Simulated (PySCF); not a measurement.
Isomers of C3H8O2Si2.

All values: B3LYP/def2-SVPD (PySCF) at GFN2-xTB geometries, gas phase, one conformer each. Core orbitals are frozen in the response; Δα² is half the sum of the squared differences of the principal polarisabilities.

(1) Rank by HOMO–LUMO gap, highest first.
A. `[O:1]=[CH:2]/[CH:3]=[CH:4]\[O:5][SiH2:6][SiH3:7]` with O1–C2–C3–C4 -7°, C3–C4–O5–Si6 -11°, C4–O5–Si6–Si7 91°
B. `[O:1]=[C:2](/[CH:3]=[CH:4]/[SiH3:5])[O:6][SiH3:7]` with O1–C2–C3–C4 0°, O1–C2–O6–Si7 0°
C. `[CH:1]#[C:2][Si@:3]([CH3:4])([OH:5])[O:6][SiH3:7]` with C2–Si3–O5–H -71°, C2–Si3–O6–Si7 -58°
D. `[O:1]=[C:2]([OH:3])[CH:4]1[SiH2:5][CH2:6][SiH2:7]1` with O1–C2–O3–H 0°, O1–C2–C4–Si5 49°
E. `[O:1]=[C:2](/[CH:3]=[CH:4]\[SiH3:5])[O:6][SiH3:7]` with O1–C2–C3–C4 0°, O1–C2–O6–Si7 0°
F. `[O:1]=[CH:2]/[CH:3]=[CH:4]/[O:5][SiH2:6][SiH3:7]` with O1–C2–C3–C4 0°, C3–C4–O5–Si6 -1°, C4–O5–Si6–Si7 179°

(2) Rank by polarisability anisotropy Δα, lowest first.
A. `[O:1]=[C:2](/[CH:3]=[CH:4]/[SiH3:5])[O:6][SiH3:7]` with O1–C2–C3–C4 0°, O1–C2–O6–Si7 0°
B. `[O:1]=[C:2]([OH:3])[SiH:4]1[CH2:5][SiH2:6][CH2:7]1` with O1–C2–O3–H 0°, O1–C2–Si4–C5 46°
C. `[CH3:1][C:2]#[C:3][SiH2:4][O:5][SiH2:6][OH:7]` with C3–Si4–O5–Si6 53°, Si4–O5–Si6–O7 179°, O5–Si6–O7–H 42°
D. `[SiH3:1][CH2:2][SiH:3]1[O:4][CH:5]=[CH:6][O:7]1` with Si1–C2–Si3–O4 -53°
E. `[CH:1]#[C:2][CH2:3][Si@@H:4]([OH:5])[O:6][SiH3:7]` with C2–C3–Si4–O5 53°, C3–Si4–O5–H -45°, C3–Si4–O6–Si7 -136°
F. `[CH:1]#[C:2][Si@:3]([CH3:4])([OH:5])[O:6][SiH3:7]` with C2–Si3–O5–H -71°, C2–Si3–O6–Si7 -58°

## Answers

(1) C (7.71 eV), D (7.08 eV), B (5.96 eV), E (5.80 eV), F (5.19 eV), A (4.94 eV).

(2) D (2.11 Å³), F (3.02 Å³), B (5.07 Å³), E (5.76 Å³), C (6.06 Å³), A (8.98 Å³).

All values together:

```json
{"SMILES": "O=C/C=C\\O[SiH2][SiH3]", "μ (D)": "2.73", "HOMO (eV)": "-7.24", "LUMO (eV)": "-2.30", "α (Å³)": "14.86", "Δα (Å³)": "4.64"}
{"SMILES": "C#C[Si@](C)(O)O[SiH3]", "μ (D)": "0.92", "HOMO (eV)": "-8.03", "LUMO (eV)": "-0.32", "α (Å³)": "13.23", "Δα (Å³)": "3.02"}
{"SMILES": "O=C/C=C/O[SiH2][SiH3]", "μ (D)": "4.16", "HOMO (eV)": "-7.08", "LUMO (eV)": "-1.89", "α (Å³)": "15.44", "Δα (Å³)": "9.62"}
{"SMILES": "O=C(O)C1[SiH2]C[SiH2]1", "μ (D)": "1.57", "HOMO (eV)": "-7.76", "LUMO (eV)": "-0.68", "α (Å³)": "13.82", "Δα (Å³)": "2.46"}
{"SMILES": "CO[Si@@H](O)C#C[SiH3]", "μ (D)": "1.85", "HOMO (eV)": "-7.99", "LUMO (eV)": "-0.89", "α (Å³)": "14.24", "Δα (Å³)": "6.85"}
{"SMILES": "O=C(/C=C/[SiH3])O[SiH3]", "μ (D)": "1.54", "HOMO (eV)": "-8.07", "LUMO (eV)": "-2.11", "α (Å³)": "14.80", "Δα (Å³)": "8.98"}
{"SMILES": "[SiH3]C[SiH]1OC=CO1", "μ (D)": "0.72", "HOMO (eV)": "-5.94", "LUMO (eV)": "0.11", "α (Å³)": "13.10", "Δα (Å³)": "2.11"}
{"SMILES": "C#CC[Si@@H](O)O[SiH3]", "μ (D)": "0.59", "HOMO (eV)": "-7.33", "LUMO (eV)": "-0.15", "α (Å³)": "13.43", "Δα (Å³)": "5.76"}
{"SMILES": "CC#C[SiH2]O[SiH2]O", "μ (D)": "2.56", "HOMO (eV)": "-7.57", "LUMO (eV)": "-0.46", "α (Å³)": "13.72", "Δα (Å³)": "6.06"}
{"SMILES": "O=C(O)[SiH]1C[SiH2]C1", "μ (D)": "1.49", "HOMO (eV)": "-7.52", "LUMO (eV)": "-1.31", "α (Å³)": "14.08", "Δα (Å³)": "5.07"}
{"SMILES": "COC1=C[SiH2]O[SiH2]1", "μ (D)": "2.48", "HOMO (eV)": "-6.90", "LUMO (eV)": "-0.39", "α (Å³)": "13.46", "Δα (Å³)": "4.37"}
{"SMILES": "O=C(/C=C\\[SiH3])O[SiH3]", "μ (D)": "2.14", "HOMO (eV)": "-8.00", "LUMO (eV)": "-2.20", "α (Å³)": "14.24", "Δα (Å³)": "7.08"}
```

Conformers: `[O:1]=[CH:2]/[CH:3]=[CH:4]\[O:5][SiH2:6][SiH3:7]` with O1–C2–C3–C4 -7°, C3–C4–O5–Si6 -11°, C4–O5–Si6–Si7 91°; `[CH:1]#[C:2][Si@:3]([CH3:4])([OH:5])[O:6][SiH3:7]` with C2–Si3–O5–H -71°, C2–Si3–O6–Si7 -58°; `[O:1]=[CH:2]/[CH:3]=[CH:4]/[O:5][SiH2:6][SiH3:7]` with O1–C2–C3–C4 0°, C3–C4–O5–Si6 -1°, C4–O5–Si6–Si7 179°; `[O:1]=[C:2]([OH:3])[CH:4]1[SiH2:5][CH2:6][SiH2:7]1` with O1–C2–O3–H 0°, O1–C2–C4–Si5 49°; `[CH3:1][O:2][Si@@H:3]([OH:4])[C:5]#[C:6][SiH3:7]` with C1–O2–Si3–O4 -177°, O2–Si3–O4–H 32°; `[O:1]=[C:2](/[CH:3]=[CH:4]/[SiH3:5])[O:6][SiH3:7]` with O1–C2–C3–C4 0°, O1–C2–O6–Si7 0°; `[SiH3:1][CH2:2][SiH:3]1[O:4][CH:5]=[CH:6][O:7]1` with Si1–C2–Si3–O4 -53°; `[CH:1]#[C:2][CH2:3][Si@@H:4]([OH:5])[O:6][SiH3:7]` with C2–C3–Si4–O5 53°, C3–Si4–O5–H -45°, C3–Si4–O6–Si7 -136°; `[CH3:1][C:2]#[C:3][SiH2:4][O:5][SiH2:6][OH:7]` with C3–Si4–O5–Si6 53°, Si4–O5–Si6–O7 179°, O5–Si6–O7–H 42°; `[O:1]=[C:2]([OH:3])[SiH:4]1[CH2:5][SiH2:6][CH2:7]1` with O1–C2–O3–H 0°, O1–C2–Si4–C5 46°; `[CH3:1][O:2][C:3]1=[CH:4][SiH2:5][O:6][SiH2:7]1` with C1–O2–C3–C4 0°; `[O:1]=[C:2](/[CH:3]=[CH:4]\[SiH3:5])[O:6][SiH3:7]` with O1–C2–C3–C4 0°, O1–C2–O6–Si7 0°.

Run times: 12 timed runs behind this (TDDFT B3LYP/def2-SVPD; inputs of 15 atoms) needed 34 to 89 s of wall time each (median 78 s), on one thread of Arm Neoverse N1 or Arm Neoverse V1. The hosts were shared with other jobs.
